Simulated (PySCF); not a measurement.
HCl2Ga, singlet, at a GFN2-xTB geometry (such geometries of metal compounds can be far from the true shape).

PySCF was given this input:
```python
from pyscf import gto, scf, dft, solvent

mol = gto.M(
    atom='''
Ga   -0.330807   -0.381777    0.118135
H    -1.321233   -1.524808    0.471828
Cl    1.577912   -0.347839    0.949555
Cl   -0.896957    1.133716   -1.192733
''',
    basis='cc-pvdz',
    charge=0,
    spin=0,
    verbose=3,
)

mf = dft.RKS(mol)
mf.xc = 'm062x'
mf = mf.PCM()
mf.with_solvent.method = 'IEF-PCM'
mf.with_solvent.eps = 35.688
mf.with_solvent.vdw_scale = 1.1
mf.kernel()
mf.analyze()
```

Estimate the number of basis functions that M062X/cc-pVDZ, IEF-PCM(acetonitrile) run with PySCF returns for this input.

68

Give the total energy at the level M062X/cc-pVDZ, IEF-PCM(acetonitrile).

-2845.906844 Ha

Predict the HOMO-LUMO gap from M062X/cc-pVDZ, IEF-PCM(acetonitrile).

9.77 eV

Estimate the dipole moment that M062X/cc-pVDZ, IEF-PCM(acetonitrile) returns for this input.

1.92 D

Roughly what does it cost on one core?

roughly 11 core-seconds.
